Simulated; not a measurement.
Program: an electronic-structure code.

Input:

```yaml
crystal:
  periodic: [false, false, false]
  atoms:
    - { symbol: Al, position_ang: [-1.193051, 1.871515, -0.871409] }
    - { symbol: Si, position_ang: [0.185366, -0.182107, -0.663968] }
    - { symbol: Si, position_ang: [1.147816, -0.667066, 1.489808] }
    - { symbol: S, position_ang: [-1.537355, -1.490823, -1.364839] }
    - { symbol: H, position_ang: [-2.489758, 1.691483, -1.74697] }
    - { symbol: H, position_ang: [-1.088009, 3.318503, -0.083968] }
    - { symbol: H, position_ang: [1.329272, -0.396615, -1.743576] }
    - { symbol: H, position_ang: [1.330115, -2.122779, 1.469637] }
    - { symbol: H, position_ang: [0.143201, -0.290009, 2.539581] }
    - { symbol: H, position_ang: [2.438616, 0.12928, 1.704645] }
    - { symbol: H, position_ang: [-1.12167, -2.73868, -0.84645] }
basis:
  gaussian: { orbitals: "6-31G" }
hamiltonian:
  xc: pbe
  dispersion: d4
md:
  timestep: 0.5
  n_steps: 25
  ensemble: nvt_langevin
  temperature: 1000.0
  initial_velocities: maxwell_boltzmann
  seed: 581716
  friction: 0.02
  masses: [{ species: Al, mass: 0.0 }]
```

Launched with:

```bash
$ dft run input.yaml --threads 1 --pin off --max-ram 2048MiB --backend cpu --events-out ev --progress --plain --runs-dir out
```

Task: What happens when this is run?

Result: The input was rejected before any iteration.

```
Error: invalid value for `md.masses[].mass`: must be finite and > 0; got 0 u
```

Cost: the PBE-D4/6-31G dynamics run behind this (11 atoms in its input) lasted 0.03 s of wall time on one thread of Arm Neoverse N1. The host was shared, and the program was a development build.
